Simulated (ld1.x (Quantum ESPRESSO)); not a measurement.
# revPBE TM dataset for Li (Z = 3), scalar-relativistic all-electron reference.

Input for ld1.x (Quantum ESPRESSO) 7.5:

```
&input
   title='Li', zed=3., rel=1, dft='REVPBE', iswitch=3,
   config='[He] 2s1 2p0',
   nld=2, rlderiv=4.55, eminld=-2.0, emaxld=5.0, deld=0.02
 /
 &inputp
   pseudotype=2, tm=.true., lloc=0,
   nlcc=.true., new_core_ps=.true., rcore=3.15,
   file_pseudopw='Li.UPF', file_wfcaegen='ae.wfc', file_wfcncgen='nc.wfc', file_beta='beta', file_chi='chi'
 /
2
2P  2  1   0.00   0.00  4.20  4.20  0.0
2S  1  0   1.00   0.00  3.60  3.60  0.0
 &test
   configts(1)='2s1 2p0'
 /
```

Command:

```bash
ld1.x < Li.in > Li.out
```

Resulting log (shortened: banner, matrices, multipoles, cross overlaps and the repeated all-electron block are left out):

```
Program LD1 v.7.5
     --------------------------- All-electron run ----------------------------

     Li
     scalar relativistic calculation

     atomic number is  3.00
     dft =REVPBE   lsd =0 sic =0 latt =0  beta=0.20 tr2=1.0E-14
     Exchange-correlation= REVPBE
                           (   1   4   4   4   0   0   0)
     mesh =1017 r(mesh) =  99.62247 a.u. xmin = -7.00 dx = 0.01250
     1 Ry =  13.60569312 eV, c = 137.03599908

     n l     nl                  e(Ry)          e(Ha)          e(eV)
     1 0     1S 1( 2.00)        -3.8186        -1.9093       -51.9552
     2 0     2S 1( 1.00)        -0.2119        -0.1059        -2.8828
     2 1     2P 1( 0.00)        -0.0805        -0.0402        -1.0948

     final scf error:  8.2E-15 reached in  32 iterations

     Etot =     -14.955081 Ry,      -7.477540 Ha,    -203.474240 eV

     Ekin =      14.858781 Ry,       7.429391 Ha,     202.164017 eV
     Encl =     -34.257100 Ry,     -17.128550 Ha,    -466.091584 eV
     Eh   =       8.074678 Ry,       4.037339 Ha,     109.861593 eV
     Exc  =      -3.631441 Ry,      -1.815720 Ha,     -49.408266 eV

     normalization and overlap integrals

     s(1S/1S) =  1.000000  <r> =   0.5802  <r2> =    0.4627  r(max) =   0.3593
     s(2S/2S) =  1.000000  <r> =   3.9166  <r2> =   18.2765  r(max) =   3.1626
     s(2P/2P) =  1.000000  <r> =   5.1199  <r2> =   32.5516  r(max) =   3.8148

     ------------------------ End of All-electron run ------------------------

     --------------------- Generating NC pseudopotential ---------------------

      Generating local pot.: lloc=0, matching radius rcloc =   3.6000

      Computing core charge for nlcc:

       r > 3.16 : true rho core
      Core charge pseudized with two Bessel functions
      Integrated core pseudo-charge :   0.01

      Wfc   2P  rcut= 4.164  Using Troullier-Martins method

     ------------------- End of pseudopotential generation -------------------

     Computing logarithmic derivative in   4.57294
     Computing logarithmic derivative in   4.57294
     Computing the partial wave expansion
       no projector for channel:   0
     R is outside the sphere for l=    1 j= 0.00

     ---------------------- Testing the pseudopotential ----------------------

     Li
     scalar relativistic calculation

     atomic number is  3.00   valence charge is  1.00
     dft =REVPBE   lsd =0 sic =0 latt =0  beta=0.20 tr2=1.0E-14
     mesh =1017 r(mesh) =  99.62247 xmin = -7.00 dx = 0.01250

     n l     nl             e AE (Ry)        e PS (Ry)    De AE-PS (Ry)
     1 0     2S   1( 1.00)       -0.21189       -0.21189        0.00000
     2 1     2P   1( 0.00)       -0.08046       -0.08046       -0.00000

     eps = 6.1E-15  iter =  9

     Etot =     -14.955081 Ry,      -7.477540 Ha,    -203.474240 eV
     Etotps =    -0.387102 Ry,      -0.193551 Ha,      -5.266796 eV

     Ekin =       0.133609 Ry,       0.066805 Ha,       1.817844 eV
     Encl =      -0.528825 Ry,      -0.264413 Ha,      -7.195034 eV
     Ehrt =       0.231797 Ry,       0.115898 Ha,       3.153753 eV
     Ecxc =      -0.223683 Ry,      -0.111841 Ha,      -3.043358 eV
     (Ecc =      -0.002219 Ry,      -0.001109 Ha,      -0.030186 eV)

     ---------------------- End of pseudopotential test ----------------------
```

Generation and configuration tests took about 4 s on one core of a shared server CPU.

Transferability test of the new file with ld1.x, input:

```
&input
   title='Li', zed=3., rel=1, dft='REVPBE', iswitch=2,
   config='[He] 2s1 2p0'
 /
 &test
   file_pseudo='Li.UPF', nconf=3,
   configts(1)='2s1 2p0',
   configts(2)='2s0.5 2p0',
   configts(3)='2s0 2p1'
 /
```

```bash
ld1.x < Li.test.in > Li.test.out
```

Pseudopotential blocks of its output, shortened (energy terms left out):

```
     ---------------------- Testing the pseudopotential ----------------------

     n l     nl             e AE (Ry)        e PS (Ry)    De AE-PS (Ry)
     1 0     2S   1( 1.00)       -0.21189       -0.21189        0.00000
     2 1     2P   1( 0.00)       -0.08046       -0.08046       -0.00000

     eps = 5.6E-15  iter =  9

     Etot =     -14.955081 Ry,      -7.477540 Ha,    -203.474241 eV
     Etotps =    -0.387102 Ry,      -0.193551 Ha,      -5.266796 eV

     ---------------------- End of pseudopotential test ----------------------

          ---------------------- Testing the pseudopotential ----------------------

     n l     nl             e AE (Ry)        e PS (Ry)    De AE-PS (Ry)
     1 0     2S   1( 0.50)       -0.39313       -0.39241       -0.00072
     2 1     2P   1( 0.00)       -0.24588       -0.24413       -0.00175

     eps = 6.3E-15  iter = 19

     Etot =     -14.804215 Ry,      -7.402108 Ha,    -201.421608 eV
     Etotps =    -0.236316 Ry,      -0.118158 Ha,      -3.215239 eV
     dEtot_ae =       0.150866 Ry
     dEtot_ps =       0.150787 Ry,   Delta E=       0.000079 Ry

     ---------------------- End of pseudopotential test ----------------------

          ---------------------- Testing the pseudopotential ----------------------

     n l     nl             e AE (Ry)        e PS (Ry)    De AE-PS (Ry)
     1 0     2S   1( 0.00)       -0.24627       -0.24708        0.00081
     2 1     2P   1( 1.00)       -0.11545       -0.11572        0.00027

     eps = 1.6E-15  iter = 16

     Etot =     -14.823417 Ry,      -7.411709 Ha,    -201.682867 eV
     Etotps =    -0.254903 Ry,      -0.127452 Ha,      -3.468138 eV
     dEtot_ae =       0.131664 Ry
     dEtot_ps =       0.132199 Ry,   Delta E=      -0.000535 Ry

     ---------------------- End of pseudopotential test ----------------------
```
